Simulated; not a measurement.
Reaction (redistribution): `N=[C]1[CH2][GeH]1[F]` + `C[CH2][Ga]([OH])[F]` → `N=[C]1[CH2][GeH]1[OH]` + `C[CH2][Ga]([F])[F]`

Isolated molecules relaxed with PBE0-D4/def2-TZVP; ΔE leaves out vibrations. CCSD(T)/CBS adds triple-zeta CCSD(T) − MP2 to the extrapolated MP2 energy (def2 sets, frozen cores). DFT in def2-TZVPP. B3LYP here is the variant with VWN-RPA as its local correlation; programs differ in this. For Ga, Ge outer-core shells are correlated without core-valence functions, which leaves a few kJ/mol of doubt a bond. Scalar relativity is left out up to krypton. Each species was taken in one conformer, which may not be the lowest.

```
             level  ΔE (kJ/mol)  difference from CCSD(T)/CBS
            PBE-D4         -5.0                          1.0
         r2SCAN-D4         -5.2                          0.8
           PBE0-D4         -7.1                         -1.1
          B3LYP-D4         -5.9                          0.1
           ωB97X-V         -8.1                         -2.1
           ωB97M-V         -7.4                         -1.4
            B2PLYP         -7.0                         -1.0
               PBE         -5.1                          0.9
            r2SCAN         -5.3                          0.7
              PBE0         -7.2                         -1.2
             B3LYP         -6.1                         -0.1
     HF/def2-TZVPP        -12.0                         -6.0
    MP2/def2-TZVPP         -8.7                         -2.7
SCS-MP2/def2-TZVPP         -8.6                         -2.6
   CCSD/def2-TZVPP         -8.4                         -2.4
CCSD(T)/def2-TZVPP         -7.8                         -1.8
     HF/def2-QZVPP        -11.6                         -5.6
    MP2/def2-QZVPP         -7.5                         -1.5
SCS-MP2/def2-QZVPP         -7.6                         -1.6
      HF/CBS(def2)        -11.5                         -5.5
     MP2/CBS(def2)         -6.9                         -0.9
    CCSD/CBS(def2)         -6.5                         -0.5
       CCSD(T)/CBS         -6.0                            0
```

Largest T1 diagnostic among the species: 0.014.

In def2-TZVPP, CCSD(T) changes the Hartree–Fock value by +4.1 kJ/mol (the triples alone add +0.5 kJ/mol) and MP2 changes it by +3.3 kJ/mol.

CCSD(T)/CBS has its own doubt, a few kJ/mol and more with outer-core shells, so smaller differences from it don't rank the levels.

Wall times of runs on species here (9 to 11 atoms): PBE-D4/def2-TZVPP single point (4 runs), 2 to 2.9 s each; B3LYP-D4/def2-TZVPP single point (4 runs), 3.6 to 6 s each; wB97X-V/def2-TZVPP single point (4 runs), 6 to 10 s each; B97M-V/def2-TZVPP single point (2 runs), 11 to 12 s each; PBE0-D4/def2-TZVP relaxation (4 runs), 42 s to 3 min each; CCSD(T)/def2-TZVPP single point (4 runs), 2.3 to 5.4 min each. They ran on 4 threads of Arm Neoverse V1 or Arm Neoverse V2. The hosts were shared, so the times are rough. The program was a development build.
